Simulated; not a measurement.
Computed with an electronic-structure code on PBE0-D4/def2-TZVP structures; ΔE is electronic, products minus reactants. CCSD(T)/CBS is the MP2 limit (def2-TZVPP, def2-QZVPP) plus CCSD(T) − MP2 in def2-TZVPP, frozen cores. DFT in def2-TZVPP. B3LYP here is the variant with VWN-RPA as its local correlation; programs differ in this. HSE06 is defined as in plane-wave codes. def2 core potentials past Kr. For Te outer-core shells are correlated without core-valence functions, which leaves a few kJ/mol of doubt a bond. Scalar relativity is left out up to krypton. One conformer a species, not always the lowest.

Reaction (redistribution): `[CH3][Zn][SiH2]N` + `C[Te]B(O)O` → `[CH3][Zn][Te]C` + `N[SiH2]B(O)O`

`[CH3][Zn][SiH2]N`:

```xyz
11

C     0.276    1.369    2.406
Zn   -0.090    0.600    0.647
Si   -0.552   -0.341   -1.496
N     0.258   -1.868   -1.673
H    -0.532    1.143    3.108
H     0.375    2.456    2.346
H     1.204    0.970    2.824
H    -2.010   -0.620   -1.658
H    -0.248    0.640   -2.594
H     1.227   -1.938   -1.404
H     0.092   -2.411   -2.506
```

`C[Te]B(O)O`:

Z-matrix (Å, degrees):
```
C
Te 1 2.142
H 1 1.086 2 109.1
H 1 1.088 2 107.1 3 -119.5
H 1 1.086 2 109.1 3 120.9
B 2 2.177 1 95.1 3 -60.5
O 6 1.356 2 117.9 1 -0.1
O 6 1.364 2 123.1 1 179.9
H 7 0.963 6 111.8 2 -180.0
H 8 0.958 6 115.2 2 -0.1
```

`[CH3][Zn][Te]C`:

Cartesian coordinates in Å:
```
C 2.109 -1.151 0.982
Zn 0.970 0.287 0.334
Te -0.479 2.133 -0.495
C -2.185 0.894 -0.974
H 1.745 -1.531 1.939
H 2.130 -1.977 0.267
H 3.131 -0.791 1.121
H -2.944 1.569 -1.365
H -1.919 0.164 -1.733
H -2.558 0.404 -0.078
```

`N[SiH2]B(O)O`:

```xyz
11

N    -0.993    1.398   -0.335
Si    0.234    0.614    0.626
B     0.368   -1.240   -0.208
O    -0.681   -1.596   -0.996
O     1.364   -2.157   -0.074
H    -0.748    1.674   -1.275
H    -1.533    2.133    0.096
H    -0.306    0.573    2.015
H     1.540    1.343    0.704
H    -1.336   -0.888   -1.025
H     2.090   -1.855    0.472
```

| level | ΔE (kJ/mol) | difference from CCSD(T)/CBS |
| --- | --- | --- |
| LDA (SPW92) | -40.6 | 3.2 |
| PBE-D4 | -40.0 | 3.8 |
| revPBE-D4 | -38.4 | 5.4 |
| BLYP-D4 | -41.2 | 2.6 |
| r2SCAN-D4 | -41.4 | 2.4 |
| B97M-V | -36.0 | 7.8 |
| PBE0-D4 | -42.1 | 1.7 |
| B3LYP-D4 | -43.0 | 0.8 |
| r2SCANh-D4 | -42.2 | 1.6 |
| r2SCAN0-D4 | -43.5 | 0.3 |
| BHLYP-D4 | -46.7 | -2.9 |
| CAM-B3LYP-D4 | -43.7 | 0.1 |
| ωB97M-V | -40.8 | 3.0 |
| PBE-QIDH | -42.9 | 0.9 |
| PBE | -40.4 | 3.4 |
| revPBE | -39.7 | 4.1 |
| BLYP | -42.4 | 1.4 |
| r2SCAN | -41.3 | 2.5 |
| PBE0 | -42.4 | 1.4 |
| B3LYP | -43.9 | -0.1 |
| r2SCANh | -42.1 | 1.7 |
| r2SCAN0 | -43.4 | 0.4 |
| HSE06 | -42.7 | 1.1 |
| BHLYP | -47.3 | -3.5 |
| CAM-B3LYP | -44.0 | -0.2 |
| LC-ωPBE | -41.8 | 2.0 |
| RPA@PBE/def2-TZVPP | -36.0 | 7.8 |
| HF/def2-SVP | -51.2 | -7.4 |
| MP2/def2-SVP | -44.8 | -1.0 |
| CCSD(T)/def2-SVP | -44.5 | -0.7 |
| HF/def2-TZVPP | -53.4 | -9.6 |
| MP2/def2-TZVPP | -38.8 | 5.0 |
| SCS-MP2/def2-TZVPP | -40.3 | 3.5 |
| CCSD/def2-TZVPP | -40.9 | 2.9 |
| HF/def2-QZVPP | -53.6 | -9.8 |
| MP2/def2-QZVPP | -41.2 | 2.6 |
| SCS-MP2/def2-QZVPP | -42.6 | 1.2 |
| HF/CBS(def2) | -53.6 | -9.8 |
| MP2/CBS(def2) | -42.9 | 0.9 |
| CCSD/CBS(def2) | -44.9 | -1.1 |
| CCSD(T)/CBS | -43.8 | 0 |

Largest T1 diagnostic among the species: 0.013.

From BLYP to BHLYP (50 % exact exchange), in def2-TZVPP and without D4, ΔE moves by −4.9 kJ/mol. In def2-TZVPP, CCSD(T) changes the Hartree–Fock value by +13.7 kJ/mol (the triples alone add +1.1 kJ/mol) and MP2 by +14.6 kJ/mol. Leaving LDA and LC-ωPBE aside and taking each functional with its dispersion term where it has one, the values spread over 10.8 kJ/mol, from BHLYP-D4 to B97M-V.

CCSD(T)/CBS has its own doubt, a few kJ/mol and more with outer-core shells, so smaller differences from it don't rank the levels.

Wall times of runs on species here (10 to 11 atoms): revPBE-D4/def2-TZVPP single point (4 runs), 1.6 to 2.3 s each; PBE-D4/def2-TZVPP single point (4 runs), 2 to 2.7 s each; r2SCAN-D4/def2-TZVPP single point (4 runs), 3.5 to 5.5 s each; r2SCAN0-D4/def2-TZVPP single point (4 runs), 3.7 to 6 s each; MP2/def2-QZVPP single point (2 runs), 17 to 23 s each; CCSD(T)/def2-TZVPP single point (2 runs), 2.1 to 4.8 min each. They ran on 4 threads of Arm Neoverse V2 or Intel Xeon Platinum 8488C (where recorded). Some hosts were shared with other jobs. The program was a development build.
